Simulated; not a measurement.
The numbers below are computed, except where a source is named.
Species: the tantalum ion Ta14+. Configuration: [Kr] 4d10 4f11 5s2 (the NIST ground configuration).

Code: a radial shooting solver on a logarithmic mesh with Libxc functionals. Model: scalar-relativistic Kohn-Sham, PBEsol, spin-polarised, spherical densities, finite nucleus; open shells are filled with parallel spins first (spin-orbit coupling, left out, can overturn this in heavy ions); Fermi nuclear charge, rms radius 5.3507 fm.

Energy parts (eV):
| part | energy |
|---|---|
| total | -422638.60 |
| kinetic | 464350.66 |
| electron-nucleus | -1026131.35 |
| Hartree | 147293.92 |
| exchange-correlation | -8151.83 |

Orbitals (lengths in bohr, moments of r in powers of bohr; <r^-3> diverges for s and p1/2; r(max) is where P^2 peaks; r(90%) holds 90 % of the orbital's charge):
| orbital | occ. | eigenvalue (eV) | <r^-3> | r(max) | r(90%) | <r> |
|---|---|---|---|---|---|---|
| 1s up | 1 | -67624.28 | - | 0.01168 | 0.0340 | 0.01867 |
| 1s down | 1 | -67624.28 | - | 0.01168 | 0.0340 | 0.01867 |
| 2s up | 1 | -11868.40 | - | 0.06688 | 0.122 | 0.07898 |
| 2s down | 1 | -11868.33 | - | 0.06688 | 0.122 | 0.07898 |
| 2p up | 3 | -10441.91 | 18740 | 0.05477 | 0.115 | 0.07057 |
| 2p down | 3 | -10441.86 | 18740 | 0.05477 | 0.115 | 0.07057 |
| 3s up | 1 | -2950.166 | - | 0.1887 | 0.300 | 0.2049 |
| 3s down | 1 | -2948.133 | - | 0.1887 | 0.300 | 0.2048 |
| 3p up | 3 | -2525.635 | 4156 | 0.1866 | 0.306 | 0.2049 |
| 3p down | 3 | -2523.595 | 4161 | 0.1865 | 0.306 | 0.2048 |
| 3d up | 5 | -2029.204 | 537.4 | 0.1519 | 0.288 | 0.1856 |
| 3d down | 5 | -2027.638 | 538.1 | 0.1519 | 0.288 | 0.1855 |
| 4s up | 1 | -833.6485 | - | 0.4276 | 0.653 | 0.4553 |
| 4s down | 1 | -830.0212 | - | 0.4276 | 0.653 | 0.4555 |
| 4p up | 3 | -692.8621 | 985.9 | 0.4475 | 0.698 | 0.4819 |
| 4p down | 3 | -689.3488 | 983.7 | 0.4476 | 0.699 | 0.4822 |
| 4d up | 5 | -512.3582 | 111.0 | 0.4573 | 0.759 | 0.5098 |
| 4d down | 5 | -508.9270 | 110.7 | 0.4574 | 0.760 | 0.5104 |
| 4f up | 7 | -310.1079 | 20.89 | 0.4249 | 0.874 | 0.5503 |
| 4f down | 4 | -306.6459 | 20.77 | 0.4257 | 0.879 | 0.5526 |
| 5s up | 1 | -323.7427 | - | 0.9159 | 1.34 | 0.9581 |
| 5s down | 1 | -321.9531 | - | 0.9181 | 1.35 | 0.9611 |

The highest occupied level is 4f down at -306.65 eV. Summed over all electrons, <r^2> = 11.92 bohr^2, which gives a Langevin (diamagnetic) susceptibility term of -9.44 x 10^-6 cm^3/mol. Spin moment in Bohr magnetons: 3.

Timing: the run behind this took 0.3 s (wall time) on one thread (processor not recorded).
